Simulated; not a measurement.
trans-PdMe(PMe3)2F (C7H21FP2Pd). Charge 0, multiplicity 1. Geometry PBE-D4/def2-SVP.

```xyz
32

Pd    0.1180   -0.1776   -0.0695
C     0.7710   -1.9368   -0.8723
H     1.2333   -2.5928   -0.1041
H     1.5190   -1.7842   -1.6782
H    -0.0986   -2.4787   -1.3085
P    -0.5821   -1.0359    1.9342
C    -0.4611   -2.8097    2.4125
C     0.2412   -0.1071    3.2887
C    -2.3510   -0.5891    2.1497
H    -0.8927   -2.9919    3.4174
H     0.6027   -3.1187    2.4108
H    -0.9973   -3.4268    1.6648
H     1.3162   -0.3696    3.3282
H     0.1407    0.9570    2.9946
H    -0.2290   -0.2922    4.2757
H    -2.3975    0.4819    1.8672
H    -2.9770   -1.1746    1.4489
H    -2.7037   -0.7429    3.1896
F    -0.5915    1.6072    0.7486
P     0.5672    1.1633   -1.8700
C    -1.0131    1.9348   -2.4041
C     1.5511    2.6039   -1.2955
C     1.3819    0.5997   -3.4221
H    -0.8571    2.7719   -3.1146
H    -1.4783    2.2961   -1.4650
H    -1.6717    1.1708   -2.8608
H     1.0415    2.9271   -0.3654
H     2.5816    2.2826   -1.0489
H     1.5795    3.4226   -2.0426
H     2.3942    0.2169   -3.1856
H     0.7965   -0.2305   -3.8639
H     1.4662    1.4232   -4.1598
```

In the def2 sets Pd takes a core potential, while STO-3G treats all electrons; there is no spin–orbit coupling.

Q: Estimate the orbital energies around the gap (eV) with HF/STO-3G, PBE-D4/def2-SVP, PBE-D4/def2-TZVP, revPBE-D4/def2-TZVP, B97M-V/def2-TZVP.

A: 
```tsv
orbital	HF/STO-3G	PBE-D4/def2-SVP	PBE-D4/def2-TZVP	revPBE-D4/def2-TZVP	B97M-V/def2-TZVP
HOMO−9	-10.07	-8.12	-8.15	-8.10	-8.57
HOMO−8	-8.82	-7.87	-8.01	-7.94	-8.35
HOMO−7	-7.33	-6.74	-6.94	-6.85	-7.41
HOMO−6	-7.03	-6.21	-6.53	-6.42	-7.03
HOMO−5	-6.86	-5.72	-5.94	-5.84	-6.22
HOMO−4	-6.20	-5.66	-5.79	-5.71	-6.06
HOMO−3	-6.08	-5.52	-5.64	-5.56	-5.96
HOMO−2	-5.46	-5.01	-5.25	-5.16	-5.72
HOMO−1	-4.92	-4.64	-4.80	-4.71	-5.10
HOMO	-4.36	-4.46	-4.68	-4.60	-4.97
LUMO	7.83	-0.85	-1.07	-0.98	-0.87
LUMO+1	11.59	-0.32	-0.53	-0.41	-0.50
LUMO+2	11.80	0.31	-0.05	0.06	0.00
LUMO+3	12.48	0.71	0.29	0.39	0.37
LUMO+4	12.68	0.77	0.38	0.48	0.54
LUMO+5	13.21	1.41	0.93	1.03	1.13
```

Run times: 5 timed runs behind this (inputs of 32 atoms) took 2.5 to 29 s of wall time each (median 9 s), on 6 threads of Intel Xeon at 2.7 GHz. Of these: PBE-D4/def2-SVP single point, 6 s; revPBE-D4/def2-TZVP single point, 9 s; PBE-D4/def2-TZVP single point, 10 s; B97M-V/def2-TZVP single point, 29 s. Launch command: `dft run in.yaml --threads 6 --pin off --events-out ev --progress --plain --max-ram 7833MiB`. Each time covers all that its run computed. The hosts were shared, and the program was a development build.
